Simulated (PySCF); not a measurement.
H$_{2}$Si$_{2}$ (SMILES [SiH].[SiH]), singlet, at a GFN2-xTB geometry; PySCF with HF/def2-SVP, TDHF.

The PySCF input:
```python
from pyscf import gto, scf, tdscf

mol = gto.Mole()
mol.atom = '''
    Si    0.59271063    0.95845026   -0.03926627
    Si   -0.59085046   -0.95760218   -0.07326970
    H     1.72758118    0.44422945    0.81991572
    H    -1.75362359   -0.45610268    0.75558785
'''
mol.basis = 'def2-svp'
mol.verbose = 4
mol.build()

mf = scf.RHF(mol)
mf.kernel()
td = mf.TDHF()
td.nstates = 5
td.kernel()
td.analyze()
```

What the program printed (banner, timings and long lists left out):

```
PySCF version 2.14.0

[INPUT] verbose = 4
[INPUT] num. atoms = 4
[INPUT] num. electrons = 30
[INPUT] charge = 0
[INPUT] spin (= nelec alpha-beta = 2S) = 0
[INPUT] symmetry False subgroup None
[INPUT] Mole.unit = angstrom
[INPUT] Symbol           X                Y                Z      unit          X                Y                Z       unit  Magmom
[INPUT]  1 Si     0.592710630000   0.958450260000  -0.039266270000 AA    1.120060761818   1.811208495418  -0.074202496233 Bohr   0.0
[INPUT]  2 Si    -0.590850460000  -0.957602180000  -0.073269700000 AA   -1.116545549973  -1.809605856486  -0.138459666229 Bohr   0.0
[INPUT]  3 H      1.727581180000   0.444229450000   0.819915720000 AA    3.264655288153   0.839471996966   1.549416156026 Bohr   0.0
[INPUT]  4 H     -1.753623590000  -0.456102680000   0.755587850000 AA   -3.313868310677  -0.861909149880   1.427854099549 Bohr   0.0

nuclear repulsion = 61.1797060747245
number of shells = 22
number of NR pGTOs = 86
number of NR cGTOs = 46
basis = def2-svp
ecp = {}

******** <class 'pyscf.scf.hf.RHF'> ********
method = RHF
initial guess = minao
damping factor = 0
level_shift factor = 0
DIIS = <class 'pyscf.scf.diis.CDIIS'>
diis_start_cycle = 1
diis_space = 8
diis_damp = 0
SCF conv_tol = 1e-09
SCF conv_tol_grad = None
SCF max_cycles = 50
direct_scf = True
direct_scf_tol = 1e-13
Set gradient conv threshold to 3.16228e-05
Initial guess from minao.
init E= -578.466937204454
  HOMO = -0.146312500022279  LUMO = -0.0789177773061192  gap/eV = 1.83390
cycle= 1 E= -578.688764157612  delta_E= -0.222  |g|= 0.158  |ddm|=  1.9
  HOMO = -0.292937726364462  LUMO = -0.023420704411937  gap/eV = 7.33393
cycle= 2 E= -578.707805429929  delta_E= -0.019  |g|= 0.0529  |ddm|= 0.353
  HOMO = -0.282452835047578  LUMO = -0.00427700964516742  gap/eV = 7.56955
cycle= 3 E= -578.71210148631  delta_E= -0.0043  |g|= 0.0236  |ddm|= 0.171
  HOMO = -0.288285202512165  LUMO = -0.00567345854039703  gap/eV = 7.69026
cycle= 4 E= -578.713350826023  delta_E= -0.00125  |g|= 0.0125  |ddm|= 0.0856
  HOMO = -0.289110237677558  LUMO = -0.00490917334001173  gap/eV = 7.73350
cycle= 5 E= -578.713991248522  delta_E= -0.00064  |g|= 0.00675  |ddm|= 0.077
  HOMO = -0.289121810539427  LUMO = -0.00463877775815691  gap/eV = 7.74118
cycle= 6 E= -578.714229031745  delta_E= -0.000238  |g|= 0.00308  |ddm|= 0.0579
  HOMO = -0.288788981803048  LUMO = -0.00487975240382044  gap/eV = 7.72556
cycle= 7 E= -578.714278239349  delta_E= -4.92e-05  |g|= 0.000678  |ddm|= 0.0331
  HOMO = -0.28883483428472  LUMO = -0.0049215799099338  gap/eV = 7.72567
cycle= 8 E= -578.71427980225  delta_E= -1.56e-06  |g|= 0.000117  |ddm|= 0.00636
  HOMO = -0.288831410298361  LUMO = -0.00491914479402489  gap/eV = 7.72565
cycle= 9 E= -578.714279821494  delta_E= -1.92e-08  |g|= 2.53e-05  |ddm|= 0.000705
  HOMO = -0.288822732353418  LUMO = -0.00491801322412444  gap/eV = 7.72544
cycle= 10 E= -578.714279822213  delta_E= -7.19e-10  |g|= 3.38e-06  |ddm|= 0.000149
  HOMO = -0.288823954525407  LUMO = -0.00491733752534529  gap/eV = 7.72549
Extra cycle  E= -578.714279822224  delta_E= -1.09e-11  |g|= 1.27e-06  |ddm|= 1.02e-05
converged SCF energy = -578.714279822224

******** <class 'pyscf.tdscf.rhf.TDHF'> for <class 'pyscf.scf.hf.RHF'> ********
nstates = 5 singlet
deg_eia_thresh = 1.000e-03
wfnsym = None
conv_tol = 1e-05
eigh lindep = 1e-12
eigh level_shift = 0
eigh max_cycle = 100

Excitation energies (eV)
[1.24503285 2.30011132 4.2248466  4.45685992 5.55911446]

** Singlet excitation energies and oscillator strengths **
Excited State   1:      1.24503 eV    995.83 nm  f=0.0025
      14 -> 17        0.14251
      15 -> 16        0.70214
Excited State   2:      2.30011 eV    539.04 nm  f=0.0185
      14 -> 16       -0.29951
      15 -> 17       -0.63714
Excited State   3:      4.22485 eV    293.46 nm  f=0.0944
      13 -> 17       -0.29865
      14 -> 16        0.57285
      15 -> 17       -0.24721
Excited State   4:      4.45686 eV    278.19 nm  f=0.0171
      13 -> 16       -0.49525
      14 -> 17        0.49172
Excited State   5:      5.55911 eV    223.03 nm  f=0.0016
      13 -> 16        0.48939
      14 -> 17        0.48737
      15 -> 16       -0.13020

** Transition electric dipole moments (AU) **
state          X           Y           Z        Dip. S.      Osc.
  1        -0.0047     -0.0022      0.2865      0.0821      0.0025
  2        -0.5621     -0.1134     -0.0101      0.3289      0.0185
  3        -0.3680     -0.8811     -0.0127      0.9120      0.0944
  4        -0.0065     -0.0030      0.3961      0.1570      0.0171
  5        -0.0018     -0.0008      0.1088      0.0118      0.0016

** Transition velocity dipole moments (imaginary part, AU) **
state          X           Y           Z        Dip. S.      Osc.
  1        -0.0009     -0.0004      0.0528      0.0028      0.0407
  2        -0.0590      0.0174     -0.0008      0.0038      0.0298
  3        -0.0453     -0.1189     -0.0016      0.0162      0.0695
  4        -0.0014     -0.0006      0.0853      0.0073      0.0296
  5        -0.0003     -0.0001      0.0197      0.0004      0.0013

** Transition magnetic dipole moments (imaginary part, AU) **
state          X           Y           Z
  1         0.0213      0.0097     -1.2900
  2        -1.7968      0.0479     -0.0293
  3         0.4358      1.1285      0.0157
  4        -0.0029     -0.0013      0.1769
  5         0.0130      0.0059     -0.7845
```
